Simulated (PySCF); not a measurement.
Gas-phase reaction: 2 Sn(OH)₂ + C₅H₆ (cyclopentadiene) → Sn₂O₂ + 4 CH₂ + HCOOH

Energies from PySCF (xtb for GFN2), thermal terms from the rigid-rotor harmonic-oscillator model, ideal gas at 1 bar. † marks an energy on the PBE0/def2-TZVP geometry and frequencies; other levels use their own. Open shells (unrestricted): CH₂ (multiplicity 3); the rest are closed-shell singlets. GFN2 has no spin-polarisation term. B3LYP is the form with VWN-RPA correlation. Sn: scalar-relativistic def2 core potential, no spin-orbit coupling. Sn(OH)₂, Sn₂O₂: computed as isolated molecules; such fragments, hydroxides, amides, oligomers or adducts are transient or little studied in the gas. The harmonic model lacks anharmonicity and excited electronic states, which grow with temperature; levels with a mode under 35 cm⁻¹ are left out. Internal rotation in Sn(OH)₂, HCOOH is treated as a harmonic vibration of one conformer, which makes the entropy rough. Warning, point group unlike the PBE0 one: C₅H₆ (cyclopentadiene) (GFN2-xTB).

ΔH° and ΔS° at 298 K: B3LYP/def2-TZVP† 1511 kJ, 480 J/K; BLYP/def2-TZVP† 1505 kJ, 480 J/K; GFN2-xTB 2285 kJ, 464 J/K; HF/def2-TZVP† 989 kJ, 480 J/K; M06-2X/def2-TZVP† 1532 kJ, 480 J/K; PBE0/def2-QZVP† 1537 kJ, 480 J/K.

Task: With the heat capacities included, give log10 K (1 bar) at 500, 800, 1000, 1600, 2000 K from B3LYP/def2-TZVP†, BLYP/def2-TZVP†, GFN2-xTB, HF/def2-TZVP†, M06-2X/def2-TZVP†, PBE0/def2-QZVP†.

Result: 
```
T (K)  B3LYP/def2-TZVP†  BLYP/def2-TZVP†  GFN2-xTB  HF/def2-TZVP†  M06-2X/def2-TZVP†  PBE0/def2-QZVP†
-----  ----------------  ---------------  --------  -------------  -----------------  ---------------
500              -132.6           -132.0    -214.3          -78.2             -134.9           -135.3
800               -73.4            -73.0    -124.8          -39.3              -74.8            -75.1
1000              -53.7            -53.4     -95.0          -26.5              -54.8            -55.1
1600              -24.4            -24.3     -50.6           -7.4              -25.2            -25.3
2000              -14.8            -14.7     -36.0           -1.2              -15.4            -15.5
```
